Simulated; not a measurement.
Values are calculated unless marked as measured or tabulated.
All-electron atom: neutral cobalt in [Ar] 3d7 4s2 (the NIST ground configuration). Level of theory: scalar-relativistic Kohn-Sham, PBE, spin-polarised, spherical densities, finite nucleus; open shells are filled with parallel spins first; Fermi nuclear charge, rms radius 3.7875 fm (a radial shooting solver on a logarithmic mesh with Libxc functionals).

Local quantities along the radius. ELF = 1/(1 + alpha^2) is the electron localisation function; alpha = (tau - tau_W)/tau_unif compares the Pauli kinetic energy density with that of the uniform gas (summed over spins). tau is taken from the large components.

```
   r/bohr * ELF (the largest magnitude, 1, reaches the edge; | marks zero)
 0.002433 |                                                      *
 0.002787 |                                                      *
 0.003193 |                                                      *
 0.003659 |                                                      *
 0.004192 |                                                      *
 0.004802 |                                                      *
 0.005546 |                                                      *
 0.006354 |                                                      *
  0.00728 |                                                      *
  0.00834 |                                                      *
 0.009555 |                                                      *
  0.01095 |                                                      *
  0.01254 |                                                      *
  0.01437 |                                                      *
  0.01646 |                                                      *
  0.01886 |                                                      *
  0.02161 |                                                      *
  0.02476 |                                                      *
  0.02836 |                                                     *
  0.03249 |                                                     *
  0.03723 |                                                    *
  0.04265 |                                                  *
  0.04926 |                                             *
  0.05643 |                                     *
  0.06466 |                           *
  0.07408 |                   *
  0.08487 |               *
  0.09723 |               *
   0.1114 |                    *
   0.1276 |                            *
   0.1462 |                                    *
   0.1675 |                                          *
   0.1919 |                                            *
   0.2199 |                                            *
   0.2519 |                                        *
   0.2886 |                              *
   0.3307 |                *
   0.3788 |         *
   0.4375 |           *
   0.5012 |                     *
   0.5743 |                                 *
   0.6579 |                                        *
   0.7538 |                                          *
   0.8636 |                                         *
   0.9894 |                                     *
    1.134 |                              *
    1.299 |                     *
    1.488 |              *
    1.705 |          *
    1.953 |          *
    2.237 |             *
    2.563 |                    *
    2.937 |                            *
    3.365 |                                  *
    3.886 |                                       *
    4.452 |                                         *
      5.1 |                                         *
    5.843 |                                        *
    6.695 |                                    *
     7.67 |                            *
    8.787 |                *
    10.07 |      *
```

On this mesh the ELF has minima near r = 0.085, 0.38, 2.0 bohr, which separate the shells, and maxima near 0.19 (0.82), 0.75 (0.78), 5.1 (0.77).

Timing: the calculation behind this took 0.19 s (wall time) on one thread (processor not recorded).
